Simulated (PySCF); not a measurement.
Species: CH12SSi4.
Numbering: `[SiH3:1][S:2][SiH2:3][CH:4]([SiH3:5])[SiH3:6]` (hydrogens: H7, H8, H9 on Si1; H10, H11 on Si3; H12 on C4; H13, H14, H15 on Si5; H16, H17, H18 on Si6)

Level of theory: core-valence-separated Tamm–Dancoff BHandHLYP/aug-pcX-1 (pcseg-1 on H, def2-SVPD on Si, def2-SVPD on S) in PySCF, non-relativistic, gas phase, PBE0-D3(BJ)/def2-SVP geometry. Absolute energies from this functional tend to lie a few eV below measured edges; no shift was applied.

Problem. Give energies, oscillator strengths and core holes at the C K edge.

Solution. 
```csv
E (eV),f,core hole on,main final orbital
285.00,0.0037,C4,LUMO (73 %)
285.53,0.0115,C4,LUMO+1 (45 %)
285.59,0.0132,C4,spread
285.94,0.0274,C4,spread
286.07,0.0322,C4,LUMO+8 (31 %)
286.20,0.0063,C4,spread
286.62,0.0046,C4,spread
```

The first line with a tenth or more of the strongest one's intensity is at 285.00 eV (f = 0.004), with the hole on C4 (sp3 carbon bound to silicon). The strongest listed is at 286.07 eV (f = 0.032; C4).

Roots within 0.03 eV whose holes lie on the same, on equivalent or on shared atoms are summed into one line, and the highest roots are left out, as the search may have cut off their partners. Final orbitals are the ground state's empty Kohn–Sham orbitals.

Problem. What is the summed oscillator strength of the listed C K lines, and their intensity-weighted mean energy?

Solution. Σf = 0.099 over 7 lines from 285.00 to 286.62 eV; the weighted mean is 285.90 eV. The strongest line holds 33 % of the sum.

The ionisation thresholds weren't computed; near and above them a finite basis only mimics Rydberg series and continuum.

The values belong to the conformer `[SiH3:1][S:2][SiH2:3][CH:4]([SiH3:5])[SiH3:6]`: Si1–S2–Si3–C4 -146°, S2–Si3–C4–Si5 169°.

Run time: the PySCF run behind this (18 atoms in its input) needed 16 s on one thread of Arm Neoverse V1, with a peak memory of 0.91 GiB. The host was shared with other jobs.
